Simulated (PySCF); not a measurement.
# Checking a proposed structure

A compound C$_{8}$H$_{12}$ gives the data below (simulated from a calculation) and was assigned the structure `C#CC1CCCCC1`.

13C{1H} NMR (computed): δ 83.3 (C), 81.2 (C), 37.3 (CH), 30.2 (CH2, 2C), 28.7 (CH2), 19.6 (CH2), 4.7 (CH3).

1H NMR (500 MHz, computed): δ 2.21 (m, 1H), 2.04 (d, 2H), 1.96 (m, 2H), 1.80 (s, 3H), 1.76 (m, 1H), 1.61 (m, 1H), 1.45 (m, 2H).

[PySCF: shieldings: GIAO PBE0/pcSseg-1; PBE0-D3(BJ)/def2-SVP structure; gas phase; rapidly exchanging positions averaged; no relativistic terms; a single conformation]

Shifts are taken against calculated references (same method and geometry level): 1H and 13C against TMS.

Q: Compare with the shifts computed for the proposed structure, pairing carbons in order of shift.

A: Mapped SMILES: `[CH:1]#[C:2][CH:3]1[CH2:4][CH2:5][CH2:6][CH2:7][CH2:8]1`. Hydrogens are named by the atom that carries them.

| atom | computed for proposal | given list | difference |
| --- | --- | --- | --- |
| C2 | 92.0 | 83.3 | +8.7 |
| C1 | 74.0 | 81.2 | -7.2 |
| C4 | 35.3 | 37.3 | -2.0 |
| C8 | 35.3 | 30.2 | +5.1 |
| C3 | 30.5 | 30.2 | +0.3 |
| C5 | 28.1 | 28.7 | -0.6 |
| C7 | 28.1 | 19.6 | +8.5 |
| C6 | 27.7 | 4.7 | +23.0 |

The rms difference is 9.8 ppm and the largest +23.0 ppm at C6 (sp3 CH2 in a ring). The proposal also would give 6 carbon signals, not 7. The carbon types in order of shift don't match either: C, CH, CH2, CH2, CH, CH2, CH2, CH2 for the proposal against C, C, CH, CH2, CH2, CH2, CH2, CH3 in the data. The proposal doesn't fit.

Q: Which isomer fits?

A: `InChI=1S/C8H12/c1-2-3-5-8-6-4-7-8/h8H,4-7H2,1H3`.

1. Carbon types of the structure: 2 × C, 1 × CH, 4 × CH2, 1 × CH3, which accounts for all hydrogens.
2. δC 83.3, 81.2: alkyne carbon; the triple bond shields along its axis, which puts it between sp3 and sp2 carbons.
3. δC 30.2, 19.6: sp3 CH2 in a ring; a saturated carbon with 2 carbon neighbours and no heteroatom attached.
4. δC 28.7: propargylic sp3 CH2; aliphatic region, no heteroatom directly attached.
5. δC 4.7: propargylic methyl carbon; a saturated carbon with 1 carbon neighbour and no heteroatom attached.

Other isomers checked: C1=C[C@H]2CC[C@@H]1CC2 (rms 32.3 ppm); CCC1=CCC=CC1 (rms 55.6 ppm).

The shifts were computed for this structure.

Shifts are as computed. Against solution values, carbons near 30 ppm lie about +2 ppm off and those near 130 ppm about +5 ppm. Of 1211 compounds with measured shifts, 218 miss one by over three times the rms of a fit or turn the order of signals round; such compounds aren't used in these exercises. Multiplicities follow the n + 1 count of equivalent neighbours, as no J values were calculated; m marks all less simple cases, F and P coupling included.

Time and hardware: 4 timed runs behind this (PBE0/pcSseg-1 NMR shielding; inputs of 20 atoms) took 29 to 52 s of wall time each, on one thread (processor not recorded).
